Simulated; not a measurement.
```yaml
crystal:
  periodic: [false, false, false]
  atoms:
    - {symbol: I, position_ang: [-2.836273, -1.228229, -0.302117]}
    - {symbol: C, position_ang: [-0.516121, 3.206644, -1.465612]}
    - {symbol: C, position_ang: [-0.115203, 2.128824, -2.259347]}
    - {symbol: C, position_ang: [0.089005, 0.877719, -1.677264]}
    - {symbol: C, position_ang: [-0.104248, 0.673300, -0.299553]}
    - {symbol: C, position_ang: [-0.502943, 1.774027, 0.478555]}
    - {symbol: C, position_ang: [-0.711395, 3.033004, -0.093483]}
    - {symbol: I, position_ang: [-0.811996, 1.553090, 2.563233]}
    - {symbol: C, position_ang: [-0.872960, -1.653073, 0.372000]}
    - {symbol: C, position_ang: [-0.615801, -2.915440, 0.916049]}
    - {symbol: C, position_ang: [0.668685, -3.219632, 1.372697]}
    - {symbol: C, position_ang: [1.688519, -2.268474, 1.284254]}
    - {symbol: C, position_ang: [1.419210, -1.012031, 0.741447]}
    - {symbol: C, position_ang: [0.134290, -0.676857, 0.279084]}
    - {symbol: H, position_ang: [-0.680860, 4.192015, -1.911084]}
    - {symbol: H, position_ang: [0.038643, 2.261601, -3.333818]}
    - {symbol: H, position_ang: [0.397968, 0.025702, -2.290571]}
    - {symbol: H, position_ang: [-1.024420, 3.872777, 0.531024]}
    - {symbol: H, position_ang: [-1.416088, -3.655939, 0.982947]}
    - {symbol: H, position_ang: [0.867337, -4.207301, 1.798843]}
    - {symbol: H, position_ang: [2.695444, -2.503892, 1.639818]}
    - {symbol: H, position_ang: [2.209214, -0.257843, 0.672889]}
basis:
  gaussian: {orbitals: def2-TZVP}
magnetization: {spin_polarized: true, initial_magnetization: 2}
hamiltonian: {xc: pbe0, dispersion: d4}
scf: {omitted_lower_state_checks: [starts]}
output: {orbitals: {seedname: orbitals}}
```

```sh
$ dft run in.yaml --threads 4 --pin off --events-out ev --progress --plain --max-ram 6963MiB
```

(1) Does this run fit into the memory that it is given?

Answers

(1) No. It has 520 basis functions, and the program plans for 10 GiB where 7 GiB are given.

Timing: the PBE0-D4/def2-TZVP single point behind this (22 atoms in its input) lasted 18 s of wall time on 4 threads of Arm Neoverse V2. The host was shared, so the time is rough. The program was a development build.
